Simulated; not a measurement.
Ionisation ladder of bromine, from Br I to Br X. Each ion is in the ground configuration listed by NIST, and IE = E(next ion) - E(this ion). Method: Dirac Kohn-Sham, PBE, spin-unpolarised, spherical densities, finite nucleus; open shells fill j = l - 1/2 first; Fermi nuclear charge, rms radius 4.1629 fm; computed with a radial shooting solver on a logarithmic mesh with Libxc functionals.

| species | configuration | E (hartree) | IE, Delta-SCF (eV) | -e(HOMO) (eV) | HOMO | <r> HOMO (bohr) | IE, NIST (eV) | kind | error (eV) |
|---|---|---|---|---|---|---|---|---|---|
| Br I | [Ar] 3d10 4s2 4p5 | -2606.57661 | 12.346 | 7.675 | 4p3/2 | 2.12 | 11.814 | exp. | +0.532 |
| Br II | [Ar] 3d10 4s2 4p4 | -2606.12292 | 22.499 | 17.233 | 4p3/2 | 1.98 | 21.591 | exp. | +0.908 |
| Br III | [Ar] 3d10 4s2 4p3 | -2605.29610 | 33.664 | 27.931 | 4p3/2 | 1.87 | 34.87 | exp. | -1.207 |
| Br IV | [Ar] 3d10 4s2 4p2 | -2604.05897 | 46.462 | 40.261 | 4p1/2 | 1.75 | 47.78 | exp. | -1.320 |
| Br V | [Ar] 3d10 4s2 4p1 | -2602.35153 | 59.294 | 52.776 | 4p1/2 | 1.68 | 59.60 | exp. | -0.301 |
| Br VI | [Ar] 3d10 4s2 | -2600.17252 | 88.488 | 81.024 | 4s1/2 | 1.47 | 87.39 | exp. | +1.098 |
| Br VII | [Ar] 3d10 4s1 | -2596.92066 | 103.78 | 96.037 | 4s1/2 | 1.43 | 103.0 | semi-emp. | +0.8 |
| Br VIII | [Ar] 3d10 | -2593.10674 | 192.55 | 175.44 | 3d5/2 | 0.576 | 192.6 | exp. | -0.1 |
| Br IX | [Ar] 3d9 | -2586.03051 | 228.08 | 210.00 | 3d5/2 | 0.558 | 224 | theory | +4.1 |
| Br X | [Ar] 3d8 | -2577.64859 | 265.50 | 246.48 | 3d5/2 | 0.541 | 261 | theory | +4.5 |

Reference values: NIST Atomic Spectra Database (exp. = measured, semi-emp. = semi-empirical, theory = theoretical value adopted there). Errors are taken from the NIST values before rounding. The ionisation energy per charge of the ion left behind rises most, in proportion, at Br VIII ([Ar] 3d10), from 14.826 to 24.069 eV. Against the entries that are not theoretical the mean signed error is +0.5 % and the largest +4.5 %. Spin polarisation and multiplet splitting are left out, so open shells lie too high by an amount that depends on their filling.

Beside tabulated values, note that spin-unpolarised runs miss the spin-polarisation part of the exchange energy of open shells.

Run times: 11 timed runs behind this needed 0.08 to 3.6 s of wall time each (median 0.1 s), on one thread (processor not recorded).
